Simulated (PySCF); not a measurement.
Field gradients at the hydrogen positions

Species: C5H18Si3.
Cartesian coordinates in Å at the GFN2-xTB level; atoms count from 1:
```
atom  x, y, z in Å
C1    -2.7134   -0.2348    1.5829
C2    -2.7787   -0.1437    0.0606
C3    -2.8778    1.3168   -0.3724
Si4   -1.3004   -1.0291   -0.7728
C5     0.3513   -0.3471   -0.1374
Si6    1.8669   -0.9174   -1.1262
C7     3.4593   -0.5804   -0.1408
Si8    3.6918    1.1906    0.4992
H9    -1.8277    0.2733    1.9594
H10   -3.5871    0.2327    2.0368
H11   -2.6758   -1.2725    1.9077
H12   -3.6975   -0.6452   -0.2620
H13   -3.7601    1.7897    0.0592
H14   -2.9442    1.3960   -1.4554
H15   -2.0042    1.8756   -0.0424
H16   -1.3894   -2.4658   -0.4734
H17   -1.4114   -0.8355   -2.2247
H18    0.4745   -0.6365    0.9065
H19    0.3252    0.7428   -0.1462
H20    1.7730   -2.3580   -1.4049
H21    1.9174   -0.1960   -2.4050
H22    3.4996   -1.2635    0.7084
H23    4.3105   -0.8395   -0.7702
H24    3.6464    2.1408   -0.6139
H25    4.9896    1.3065    1.1745
H26    2.6411    1.5228    1.4659
```

Level: PBE0/pcSseg-1 (PySCF, non-relativistic); Q(2H) = 0.00286 b; rigid geometry, the same for H and D, with no vibrational averaging.

Question: Rank these positions by the coupling χzz of a deuteron there, largest first.
A. H25 (Si–H hydrogen)
B. H23 (methylene hydrogen)
C. H12 (methine hydrogen)
D. H14 (methyl hydrogen)

Answer: B (216 kHz), D (211 kHz), C (203 kHz), A (108 kHz).

What are Vzz, η and χzz (234.96 MHz × Q × Vzz) at all hydrogens?

```csv
atom,bonded to,bond length (Å),Vzz (au),η,χzz (kHz)
H9,C1,1.088,0.3138,0.02,211
H10,C1,1.090,0.3119,0.02,210
H11,C1,1.088,0.3152,0.02,212
H12,C2,1.095,0.3023,0.02,203
H13,C3,1.090,0.3117,0.02,209
H14,C3,1.088,0.3146,0.02,211
H15,C3,1.088,0.3146,0.02,211
H16,Si4,1.470,0.1593,0.01,107
H17,Si4,1.469,0.1595,0.02,107
H18,C5,1.090,0.3214,0.01,216
H19,C5,1.090,0.3216,0.01,216
H20,Si6,1.470,0.1577,0.02,106
H21,Si6,1.469,0.1594,0.01,107
H22,C7,1.091,0.3201,0.01,215
H23,C7,1.090,0.3215,0.01,216
H24,Si8,1.464,0.1626,0.01,109
H25,Si8,1.468,0.1603,0.01,108
H26,Si8,1.466,0.1619,0.01,109
```

Average by the element that carries the hydrogen.

on C: 212 kHz over 11 positions, mean bond length 1.090 Å; on Si: 108 kHz over 7 positions, mean bond length 1.468 Å.

Geometry: GFN2-xTB, one conformer, isolated molecule. GFN2-xTB bond lengths can be off by several hundredths of an ångström, more for odd bonds, and the gradients follow them. With so small a basis the couplings can be 20 % off.

Time and hardware: the PBE0/pcSseg-1 NMR shielding run behind this (26 atoms in its input) took 68 s of wall time on one thread of Arm Neoverse V1, with a peak memory of 1.2 GiB. The host was shared, so the time is rough.
